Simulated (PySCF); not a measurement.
Isomers of C7H10.

All values: wB97X-D/def2-SVPD (PySCF) at PBE0-D3(BJ)/def2-SVP geometries, gas phase, one conformer each. Core orbitals are frozen in the response; Δα² is half the sum of the squared differences of the principal polarisabilities.

(1) Rank by mean static polarisability, lowest first.
A. 1-methyl-1,4-cyclohexadiene (`C1=C(C)CC=CC1`)
B. `C=C1CC/C1=C\C`
C. `[CH2:1]=[CH:2][C:3](=[CH2:4])/[CH:5]=[CH:6]/[CH3:7]` with C1–C2–C3–C4 -156°, C2–C3–C5–C6 24°
D. `[CH2:1]=[C:2]1[CH:3]=[C:4]1[CH2:5][CH2:6][CH3:7]` with C3–C4–C5–C6 0°, C4–C5–C6–C7 180°
E. norbornene (`C1C[C@@H]2C[C@H]1C=C2`)

(2) Rank by vertical ionisation energy (ΔSCF), highest first.
A. `C=C1CC/C1=C/C`
B. `C1C[C@@H]2C[C@H]1C=C2` (norbornene)
C. `[CH2:1]=[C:2]1[CH:3]=[C:4]1[CH2:5][CH2:6][CH3:7]` with C3–C4–C5–C6 0°, C4–C5–C6–C7 180°
D. 1-methyl-1,4-cyclohexadiene, `CC1=CCC=CC1`

(3) Rank by dipole moment, lowest first.
A. `[CH2:1]=[CH:2][C:3](=[CH2:4])/[CH:5]=[CH:6]\[CH3:7]` with C1–C2–C3–C4 174°, C2–C3–C5–C6 -64°
B. `[CH2:1]=[C:2]1[CH:3]=[C:4]1[CH2:5][CH2:6][CH3:7]` with C3–C4–C5–C6 0°, C4–C5–C6–C7 180°
C. `[CH2:1]=[CH:2][C:3]([CH:4]=[CH2:5])=[CH:6][CH3:7]` with C1–C2–C3–C4 10°, C2–C3–C4–C5 -139° (3-ethylidene-1,4-pentadiene)
D. 1-methyl-1,4-cyclohexadiene (`CC1=CCC=CC1`)

Results:

(1) E (11.05 Å³), A (11.98 Å³), D (12.70 Å³), B (13.06 Å³), C (13.74 Å³).

(2) B (8.85 eV), D (8.47 eV), A (8.16 eV), C (7.72 eV).

(3) D (0.23 D), A (0.43 D), C (0.69 D), B (2.85 D).

All values together:

```tsv
SMILES	μ (D)	HOMO (eV)	LUMO (eV)	α (Å³)	Δα (Å³)	ΔSCF removal energy (eV)
C=C1C=C1CCC	2.85	-7.52	1.70	12.70	6.84	7.72
C=C1CC/C1=C/C	0.36	-8.06	0.80	12.87	6.29	8.16
C1=C[C@H]2CC[C@@H]1C2	0.37	-8.67	2.13	11.05	1.22	8.85
CC1=CCC=CC1	0.23	-8.29	2.22	11.98	5.59	8.47
C=CC(=C)/C=C\C	0.43	-8.34	0.76	13.27	5.81	8.44
C=CC(=C)/C=C/C	0.54	-8.06	0.73	13.74	8.22	8.14
C=CC(C=C)=CC	0.69	-8.09	0.75	13.68	7.46	8.16
C=C1CC/C1=C\C	0.66	-8.00	0.83	13.06	7.28	8.10
```

Conformers: `[CH2:1]=[C:2]1[CH:3]=[C:4]1[CH2:5][CH2:6][CH3:7]` with C3–C4–C5–C6 0°, C4–C5–C6–C7 180°; `[CH2:1]=[CH:2][C:3](=[CH2:4])/[CH:5]=[CH:6]\[CH3:7]` with C1–C2–C3–C4 174°, C2–C3–C5–C6 -64°; `[CH2:1]=[CH:2][C:3](=[CH2:4])/[CH:5]=[CH:6]/[CH3:7]` with C1–C2–C3–C4 -156°, C2–C3–C5–C6 24°; `[CH2:1]=[CH:2][C:3]([CH:4]=[CH2:5])=[CH:6][CH3:7]` with C1–C2–C3–C4 10°, C2–C3–C4–C5 -139°.

Q: By how much does the ΔSCF value exceed −ε(HOMO) over the species that have both?

A: By 0.07 to 0.20 eV, 0.12 eV on average, over 8 species.

Run times: 8 timed runs behind this (TDDFT wB97X-D/def2-SVPD; inputs of 17 atoms) took 64 s to 2.6 min of wall time each (median 81 s), on one thread (processor not recorded).
